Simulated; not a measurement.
Computed with an electronic-structure code on PBE0-D4/def2-TZVP structures; ΔE is electronic, products minus reactants. CCSD(T)/CBS is the MP2 limit (def2-TZVPP, def2-QZVPP) plus CCSD(T) − MP2 in def2-TZVPP, frozen cores. This one scheme is used for every species. DFT in def2-TZVPP. One conformer a species, not always the lowest.

Consider the formal exchange of groups at a B–N bond: `C[SiH]1[SiH2]B1N` + SiH₄ → `C[SiH]1[SiH2]B1[SiH3]` + NH₃.

`C[SiH]1[SiH2]B1N`:

Cartesian coordinates in Å:
```
C -0.235 -2.241 -0.462
Si 0.052 -0.421 -0.821
Si 1.563 1.155 0.013
B -0.433 1.165 0.265
N -1.346 1.644 1.181
H 0.515 -2.854 -0.966
H -0.171 -2.432 0.611
H -1.224 -2.550 -0.808
H 0.037 -0.099 -2.277
H 2.258 1.915 -1.059
H 2.409 1.040 1.233
H -2.263 1.246 1.307
H -1.162 2.432 1.781
```

SiH₄:

```xyz
5

Si    0.000    0.000    0.000
H     1.122   -0.942   -0.240
H     0.068    0.506    1.394
H    -1.290   -0.704   -0.208
H     0.100    1.140   -0.946
```

`C[SiH]1[SiH2]B1[SiH3]`:

```xyz
14

C    -0.289    2.475   -0.738
Si    0.553    0.927   -0.126
Si   -1.460   -0.838   -0.601
B    -0.165   -0.584    0.713
Si    0.950   -2.075    1.392
H     0.100    3.324   -0.167
H    -1.370    2.436   -0.601
H    -0.065    2.661   -1.791
H     2.017    1.041   -0.391
H    -2.233    0.235   -1.283
H    -1.810   -2.146   -1.217
H     0.575   -3.398    0.813
H     0.795   -2.193    2.872
H     2.403   -1.866    1.125
```

NH₃:

```xyz
4

N     0.175    0.059   -0.212
H    -0.426    0.843    0.009
H    -0.427   -0.725   -0.430
H     0.678   -0.178    0.634
```

Question: Is it downhill or uphill in electronic energy at CCSD(T)/CBS, and by how much? (An estimate is asked.)

Answer: Computed: Uphill: ΔE = +0.76 eV.

Question: What do these levels give: B2PLYP, PBE0, HF/def2-TZVPP, SCS-MP2/def2-TZVPP, MP2/def2-QZVPP, CCSD/CBS(def2)? (Estimate.)

Answer: The calculation gave: B2PLYP 0.87, PBE0 0.88, HF/def2-TZVPP 1.19, SCS-MP2/def2-TZVPP 0.77, MP2/def2-QZVPP 0.65, CCSD/CBS(def2) 0.84 eV.

Largest T1 diagnostic among the species: 0.015.

The D4 term adds −0.10 eV with B3LYP and −0.05 eV with PBE0; it sums over pairs of atoms, weighted by their polarisabilities, and B3LYP, whose exchange is more repulsive, gets the larger term. From PBE to PBE0 (25 % exact exchange), in def2-TZVPP and without D4, ΔE moves by +0.04 eV.

B3LYP here is the variant with VWN-RPA as its local correlation; programs differ in this.

Wall-clock times of runs on species here (4 to 14 atoms): PBE0-D4/def2-TZVPP single point (4 runs), 0.45 to 4.4 s each on 2 to 4 threads; PBE0-D4/def2-TZVP vibrational analysis (2 runs), 7.5 to 9 s each on 2 threads; CCSD(T)/def2-QZVPP single point (2 runs), 10 to 12 s each on 2 threads; PBE0-D4/def2-TZVP relaxation (4 runs), 2 to 54 s each on 2 to 4 threads; MP2/def2-QZVPP single point (2 runs), 32 to 34 s each on 4 threads; CCSD(T)/def2-TZVPP single point (4 runs), 1 s to 12 min each on 2 to 4 threads. They ran on various AMD EPYC and Arm Neoverse processors (where recorded). Some hosts were shared, and the program was a development build.
